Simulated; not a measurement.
The numbers below are computed, except where a source is named.
Neutral roentgenium, configuration [Rn] 5f14 6d9 7s2 (a chosen configuration; the ground configuration is not known).

Level of theory: Dirac Kohn-Sham, BLYP, spin-unpolarised, spherical densities, finite nucleus; open shells fill j = l - 1/2 first; Fermi nuclear charge, rms radius 6.05 fm (estimated from 0.836 A^(1/3) + 0.57 fm) (a radial shooting solver on a logarithmic mesh with Libxc functionals).

Energy parts (eV):
| part | energy |
|---|---|
| total | -1257145.73 |
| kinetic | 1775915.40 |
| electron-nucleus | -3464368.11 |
| Hartree | 450138.45 |
| exchange-correlation | -18831.47 |

Orbitals (lengths in bohr, moments of r in powers of bohr):
| orbital | occ. | eigenvalue (eV) | <r^2> |
|---|---|---|---|
| 1s1/2 | 2 | -186726.3 | 0.0001456 |
| 2s1/2 | 2 | -37759.41 | 0.002070 |
| 2p1/2 | 2 | -36800.32 | 0.001336 |
| 2p3/2 | 4 | -26499.31 | 0.002484 |
| 3s1/2 | 2 | -10081.53 | 0.01367 |
| 3p1/2 | 2 | -9606.349 | 0.01193 |
| 3p3/2 | 4 | -7122.192 | 0.01790 |
| 3d3/2 | 4 | -6369.366 | 0.01311 |
| 3d5/2 | 6 | -5939.801 | 0.01463 |
| 4s1/2 | 2 | -2856.676 | 0.06154 |
| 4p1/2 | 2 | -2623.585 | 0.05968 |
| 4p3/2 | 4 | -1918.950 | 0.08384 |
| 4d3/2 | 4 | -1554.113 | 0.07972 |
| 4d5/2 | 6 | -1439.157 | 0.08662 |
| 4f5/2 | 6 | -959.9937 | 0.07447 |
| 4f7/2 | 8 | -926.3181 | 0.07750 |
| 5s1/2 | 2 | -728.3279 | 0.2391 |
| 5p1/2 | 2 | -624.5433 | 0.2483 |
| 5p3/2 | 4 | -424.5123 | 0.3461 |
| 5d3/2 | 4 | -272.8428 | 0.3930 |
| 5d5/2 | 6 | -244.3734 | 0.4281 |
| 5f5/2 | 6 | -66.7372 | 0.6098 |
| 5f7/2 | 8 | -60.9102 | 0.6407 |
| 6s1/2 | 2 | -126.0898 | 1.014 |
| 6p1/2 | 2 | -89.4059 | 1.169 |
| 6p3/2 | 4 | -49.2803 | 1.790 |
| 6d3/2 | 4 | -8.9611 | 3.537 |
| 6d5/2 | 5 | -6.1388 | 4.329 |
| 7s1/2 | 2 | -8.7771 | 7.422 |

The highest occupied level is 6d5/2 at -6.139 eV. The density falls to 0.001 e/bohr^3 at r = 4.41 bohr.

Time and hardware: the run behind this took 0.17 s (wall time) on one thread (processor not recorded).
